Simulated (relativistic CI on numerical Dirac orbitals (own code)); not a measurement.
Sensitivity of the levels of No+ to α and to the nuclear radius

Calculated at this level of theory: Dirac-Coulomb-Breit CI, KLI orbitals optimised for each configuration, valence Slater integrals scaled by 0.85, P86 correlation energy added to each configuration, derivatives by finite differences, QED left out (own radial code, finite nucleus).

CI space (outside the closed core [Rn]): 5f14 7s, 5f14 7p, 5f14 6d, 5f13 7s2, 5f14 7d, 5f13 7s 6d, 5f13 6d2, 5f14 8s. Levels of other configurations are missing.

With x = (α/α₀)² − 1 an excitation energy changes as ω = ω₀ + qx; K = 2q/ω₀ is the relative enhancement. Terms are leading LS components, so labels can repeat. The field-shift factor is F = δν/δ⟨r²⟩ for the transition from the lowest level.

Lowest level 5f14 7s 2S_1/2.

```
              Level  ω₀ (cm⁻¹)  q (cm⁻¹)  F (GHz/fm²)
   5f13 7s2 2F°_7/2    21536.4   -123000          354
    5f14 7p 2P°_1/2    25521.8      7047         -129
     5f14 6d 2D_3/2    27409.0     35840         -178
     5f14 6d 2D_5/2    28457.6     35080         -171
 5f13 7s 6d 4P°_5/2    33071.9    -79160          134
    5f14 7p 2P°_3/2    34060.7     16350         -134
 5f13 7s 6d 2P°_3/2    36687.2    -70430          109
 5f13 7s 6d 2H°_9/2    37012.9    -78390          132
5f13 7s 6d 4H°_11/2    37391.7    -78630          135
5f13 7s 6d 4H°_13/2    38546.5    -79150          145
 5f13 7s 6d 4D°_7/2    38837.6    -78960          136
   5f13 7s2 2F°_5/2    39568.0    -92660          231
   5f13 7s2 2F°_5/2    39740.8    -94380          263
```

For a near-neutral ion this model can misplace configurations by up to about 10,000 cm⁻¹ (more where the count of f electrons changes) and terms by 10 to 25 % of their spread. Rates follow the energies as ν³ (E1, M1) or ν⁵ (E2), so they and the lifetimes can be off by large factors. The fine structure of a lone outer electron comes out too small, for d and f at times inverted, and misplaced configurations move strength between like terms.

(1) Which transition from the lowest level has the largest |K|?

Answers

(1) 5f13 7s2 2F°_7/2 at 21536.4 cm⁻¹, K = -11.4.
